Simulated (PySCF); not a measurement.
A survey of 17O NMR shifts

[PySCF 2.14: shielding tensors at PBE0/pcSseg-1 (GIAO); geometry from GFN2-xTB; one conformer; equivalent nuclei averaged; no solvent model; non-relativistic]

Shieldings were converted by a linear fit to measured shifts: 17O: δ = 266.70 − 0.911σ (rms 10.7 ppm, 155 shifts, 12.2 ppm with the 3 outliers that the fit left out vs liquid water, solution or neat liquid). Occasional misses reach two or three times the rms, and more in compound classes unlike the fitted ones.

Problem. Give the 17O shifts of `COc1ncoc1C`, `NC(=O)[C@@H]1C=COC1`, `CNC(=O)/C=C/C=O`, `O=C/C(=C/C(F)(F)F)O[SiH3]`, `C=CC[C@@H](C=C)C(=O)Cl`, `CO[C@@H](C)C(C)(C)C(=O)Cl`.

Solution. 
```csv
compound,environment,δ (ppm)
[CH3:1][O:2][c:3]1[n:4][cH:5][o:6][c:7]1[CH3:8],O6: aromatic ring oxygen,253.6
[CH3:1][O:2][c:3]1[n:4][cH:5][o:6][c:7]1[CH3:8],O2: ether oxygen,21.4
[NH2:1][C:2](=[O:3])[C@@H:4]1[CH:5]=[CH:6][O:7][CH2:8]1,O3: amide-type carbonyl oxygen,328.0
[NH2:1][C:2](=[O:3])[C@@H:4]1[CH:5]=[CH:6][O:7][CH2:8]1,O7: ether oxygen,84.4
[CH3:1][NH:2][C:3](=[O:4])/[CH:5]=[CH:6]/[CH:7]=[O:8],O8: aldehyde oxygen,597.7
[CH3:1][NH:2][C:3](=[O:4])/[CH:5]=[CH:6]/[CH:7]=[O:8],O4: amide-type carbonyl oxygen,304.4
[O:1]=[CH:2]/[C:3](=[CH:4]/[C:5]([F:6])([F:7])[F:8])[O:9][SiH3:10],O1: aldehyde oxygen,586.6
[O:1]=[CH:2]/[C:3](=[CH:4]/[C:5]([F:6])([F:7])[F:8])[O:9][SiH3:10],"O9: oxygen bonded to C, Si",42.1
C=CC[C@@H](C=C)C(=O)Cl,carbonyl oxygen,486.0
[CH3:1][O:2][C@@H:3]([CH3:4])[C:5]([CH3:6])([CH3:7])[C:8](=[O:9])[Cl:10],O9: carbonyl oxygen,504.4
[CH3:1][O:2][C@@H:3]([CH3:4])[C:5]([CH3:6])([CH3:7])[C:8](=[O:9])[Cl:10],O2: ether oxygen,-6.3
```

Problem. Order these by 17O shift, lowest first.
A. N#CCC(=O)[SiH3]
B. C#Cc1ccpc(C(C)=O)c1
C. C=C[C@@H]1C[C@@]1(C)C(=O)Cl
D. N#CCP1(=O)CC[SiH2]CC1
E. c1ccc(-c2cocp2)cc1

Solution. D (47.1 ppm, P=O oxygen), E (283.1 ppm, aromatic ring oxygen), C (457.4 ppm, carbonyl oxygen), B (555.3 ppm, ketone oxygen), A (754.3 ppm, carbonyl oxygen).

In solution the two oxygens of a carboxylic acid give one averaged line by proton exchange, and hydrogen bonding shields acid and N–H amide carbonyl oxygens by tens of ppm; neither is in these numbers.

Time and hardware: 11 timed runs behind this (PBE0/pcSseg-1 NMR shielding; inputs of 11 to 23 atoms) took 19 s to 2.2 min of wall time each (median 54 s), on one thread of various Arm Neoverse and Intel Xeon processors (where recorded). Some hosts were shared, so the times are rough.
